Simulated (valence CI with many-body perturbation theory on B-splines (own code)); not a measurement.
## Run record, Rg⁷¹⁺

Level of theory: valence CI with perturbative core correlation (CI+MBPT): four valence electrons over a frozen Dirac-Fock core [Kr], a basis of 7 s, 7 p, 8 d, 6 f, 4 g, 1 h functions for each j, with the one-electron correlation potential Σ1 (screened to all orders), the two-electron term Σ2, the three-electron term Σ3, Breit, model QED; selected single and double excitations, second order for the rest, scaled by the run's own slope (own B-spline code, finite nucleus).

Command, and the settings that its task file holds:

```sh
python run_cv.py task.json out
```

```
atom Rg  Z=111  mass_number=282  rms_radius_fm=6.0522
core [Kr]
valence 4d4
avg = 1
basis = M
beyond = 1
breit = 1
cap = 32000
capref = 2200
cscale = 1
de = 0.0
dress = 0
eps = 2e-08
extrap = 1
h = 0.27
hh = 1
l2 = 3
lcore = 6
maxit = 60
n2 = 5
natural = 1
nlev = 190
nno = [4, 4, 5, 4, 3, 1]
nroot = 40
nsp = [3, 3, 3, 2, 1, 0]
pt2 = 1
qed = 1
rpa = 1
s1 = 1
s2 = 1
s3 = 1
screen = 1
tol = 2e-05
whole = 1
```

It took 40 s on 1 thread of Intel(R) Xeon(R) Processor @ 2.30GHz, with other jobs on the host.

Log. The first blocks belong to the next ion, which gives the ionisation energy. Fields: 2J, parity (1 odd), roots, reference size, generating configurations, candidates as configurations/state functions, variational space P, stored matrix elements, Davidson steps; e2 is the range of second-order energies in hartree. The first line gives the box (bohr), its intervals, the orbitals and the steps of their self-consistent field. Window is the range of levels sought, series limit the energy at which the first omitted orbital would enter, core excitation an estimate of the first excitation out of the core, left out the lowest levels not solved, and shifts from estimates the range by which levels moved from their first estimate, all in cm⁻¹.

```
rmax 2.1 intervals 55 orbitals 59 references ['4d4', '4d3 4f', '4d2 4f2', '4d 4f3', '4d3 5s'] scf 3 t 0.8
2J=3 par=0 roots 2 ref 43 generators 2 cand 1678/4147 P 880/2165 nnz 0 it 4
2J=3 par=0 roots 2 ref 43 generators 5 cand 2358/6119 P 1189/3027 nnz 2.4e+06 it 4
   second order: generators 9 cand 2782/6921 e2 -0.00001 -0.00001
reference levels 1500, estimated 87, window 4020380 1/cm; series limit 27031755, core excitation 2512738
2J=0 par=0 roots 5 ref 34 generators 9 cand 6710/16665 P 2057/4080 nnz 2.9e+06 it 4
2J=0 par=0 roots 5 ref 34 generators 11 cand 5924/15119 P 2617/5624 nnz 4.1e+06 it 5
   second order: generators 12 cand 5364/13575 e2 -0.00002 -0.00001
2J=2 par=0 roots 4 ref 58 generators 4 cand 4537/27171 P 1226/6400 nnz 9.5e+06 it 5
2J=2 par=0 roots 4 ref 58 generators 9 cand 6958/46888 P 2151/11220 nnz 2.4e+07 it 5
   second order: generators 10 cand 6033/42068 e2 -0.00004 -0.00002
2J=8 par=0 roots 7 ref 110 generators 6 cand 4720/50349 P 803/6394 nnz 9.7e+06 it 4
2J=8 par=0 roots 7 ref 110 generators 12 cand 7427/87574 P 2264/17973 nnz 6.2e+07 it 5
   second order: generators 13 cand 5966/75995 e2 -0.00005 -0.00002
2J=4 par=0 roots 8 ref 105 generators 7 cand 7133/71946 P 891/6398 nnz 9.4e+06 it 5
2J=4 par=0 roots 8 ref 105 generators 12 cand 7398/73097 P 2404/17517 nnz 5.5e+07 it 8
   second order: generators 13 cand 5885/61978 e2 -0.00005 -0.00002
2J=6 par=0 roots 6 ref 98 generators 4 cand 4750/49323 P 769/6394 nnz 1e+07 it 5
2J=6 par=0 roots 6 ref 98 generators 9 cand 7465/86172 P 2158/17938 nnz 6.3e+07 it 5
   second order: generators 11 cand 6076/74628 e2 -0.00004 -0.00002
2J=10 par=0 roots 2 ref 81 generators 2 cand 2095/13272 P 836/6393 nnz 1.1e+07 it 4
2J=10 par=0 roots 2 ref 81 generators 5 cand 6418/73199 P 1745/13211 nnz 3.9e+07 it 5
   second order: generators 8 cand 6307/71058 e2 -0.00004 -0.00004
2J=12 par=0 roots 2 ref 68 generators 2 cand 1757/9403 P 1105/6400 nnz 1.1e+07 it 4
2J=12 par=0 roots 2 ref 68 generators 5 cand 5879/58738 P 1785/10465 nnz 2.5e+07 it 5
   second order: generators 8 cand 5948/58329 e2 -0.00003 -0.00003
2J=8 par=1 roots 2 ref 144 generators 4 cand 4728/58025 P 843/6400 nnz 8e+06 it 4
2J=8 par=1 roots 2 ref 144 generators 8 cand 6545/79609 P 1791/15362 nnz 4.3e+07 it 5
   second order: generators 8 cand 5597/70647 e2 -0.00011 -0.00004
2J=4 par=1 roots 2 ref 140 generators 3 cand 3914/38055 P 919/6391 nnz 7.9e+06 it 4
2J=4 par=1 roots 2 ref 140 generators 8 cand 6523/66826 P 1796/13462 nnz 3.3e+07 it 5
   second order: generators 10 cand 8671/94341 e2 -0.00008 -0.00004
2J=6 par=1 roots 2 ref 155 generators 4 cand 4777/57934 P 871/6400 nnz 7.9e+06 it 5
2J=6 par=1 roots 2 ref 155 generators 8 cand 6572/79075 P 1867/16114 nnz 4.6e+07 it 5
   second order: generators 10 cand 8601/112123 e2 -0.00010 -0.00005
2J=2 par=1 roots 1 ref 98 generators 3 cand 4629/29343 P 1147/5713 nnz 7e+06 it 5
2J=2 par=1 roots 1 ref 98 generators 5 cand 5450/36471 P 1441/7469 nnz 1.2e+07 it 5
   second order: generators 6 cand 6723/47434 e2 -0.00004 -0.00004
left out: unestimated 5828476, estimated 4573179, shifts from estimates -28 to 54
operators 2.5
```

The Davidson iterations converged.

No measured spectrum was set against this ion. As an estimate, large intervals hold to a few tenths of a per cent, small ones and those within an open d or f shell to about a per cent. Excitations out of the core, of the other parity, are not computed and may begin above about 249 eV (a cautious bound); beyond it only levels of the ground parity were kept, without lifetimes. The start configuration was taken from a lighter ion of the sequence.

| Property | Result |
| --- | --- |
| Valence energy | -822.5641 hartree |
| Ionisation energy | 5445.5 eV |
| Reference configurations for the orbitals | 4d4, 4d3 4f, 4d2 4f2, 4d 4f3, 4d3 5s |
| Radial orbitals | 59 |
| Box radius | 2.074 bohr |
| Largest variational space | 17973 |
| Lowest levels | (4d3/2^4) J=0 0, (4d3/2^3 4d5/2) J=1 1170600, (4d3/2^3 4d5/2) J=4 1240000, (4d3/2^3 4d5/2) J=2 1263400, (4d3/2^3 4d5/2) J=3 1278500, (4d3/2^2 4d5/2^2) J=2 [a] 2385400, (4d3/2^2 4d5/2^2) J=0 [a] 2391200, (4d3/2^2 4d5/2^2) J=4 [a] 2410400, (4d3/2^2 4d5/2^2) J=3 [a] 2419700, (4d3/2^2 4d5/2^2) J=5 2439600, (4d3/2^2 4d5/2^2) J=6 2458800, (4d3/2^2 4d5/2^2) J=1 2472200, (4d3/2^2 4d5/2^2) J=3 [b] 2481400, (4d3/2^2 4d5/2^2) J=4 [b] 2492100 cm⁻¹ |

Levels are named by their leading jj configuration (3d3/2^4 stands for four electrons in 3d with j = 3/2), which in mixed levels can hold well under half, so a name can repeat and another be missing. Letters in brackets count levels of one name in rising energy.
